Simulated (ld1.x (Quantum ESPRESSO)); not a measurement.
# Pseudopotential generation for Po (Z = 84): ultrasoft, PBE, fully relativistic.

| Property | Result |
| --- | --- |
| Element | polonium |
| Generator | ld1.x (Quantum ESPRESSO) 7.5 |
| Type | ultrasoft |
| Functional | PBE |
| Relativity | fully relativistic |
| Frozen core | [Kr] 4d10 4f14 |
| Valence charge | 24 |
| Reference configuration | 5s2 5p6 5d10 6s2 6p3.5 (charge +0.5) |
| Partial waves | 5s (bound): rcut 1.20, rcutus 1.30 bohr; 6s (bound): rcut 1.20, rcutus 1.30 bohr; 5p (bound): rcut 1.20, rcutus 1.30 bohr; 6p (bound): rcut 1.20, rcutus 1.30 bohr; 5d (bound): rcut 1.15, rcutus 1.20 bohr; 5d channel at 1.65 Ry: rcut 1.15, rcutus 1.20 bohr |
| Local potential | all-electron potential smoothed inside 1.00 bohr (lloc = -1) |
| Core correction | Bessel-smoothed model core inside 1.15 bohr |
| Augmentation charge | built from norm-conserving waves at rcut, not smoothed further |

Open shells are filled in proportion to 2j + 1 (rel_dist='average').

All-electron outer shells of the reference configuration (PBE, scalar-relativistic, ld1.x):

```csv
shell,level (eV),outermost node (bohr),outermost maximum (bohr)
4d,-463.05,0.18,0.38
4f,-177.25,–,0.34
5s,-176.03,0.43,0.76
5p,-110.30,0.47,0.83
5d,-37.33,0.50,0.99
6s,-20.81,0.96,1.79
6p,-9.17,1.11,2.27
```

Results:

```json
{"Configuration tests": "test run stopped at test 6 of 7 (negative rho)", "Lowest eigenvalue of the overlap operator": "-0.02 (p1/2 channel); it is negative, so in a basis up to 400 Ry S is not positive definite and the file is unfit for use"}
```

An occupied level of the Bessel-basis test differs from the generator's by 1.52 Ry, so cutoffs and ghosts were not judged. Its overlap operator is not positive definite in a basis up to 400 Ry (lowest eigenvalue s -0.02, p1/2 -0.02), so the file is unfit for use: the generalised eigenproblem breaks down once the basis is large enough, and its test numbers describe a broken file. The potential misses its own reference levels by up to 6.8 eV, so it is not fit for use.

Generation and tests took about 4.2 s on one core of a shared server CPU.
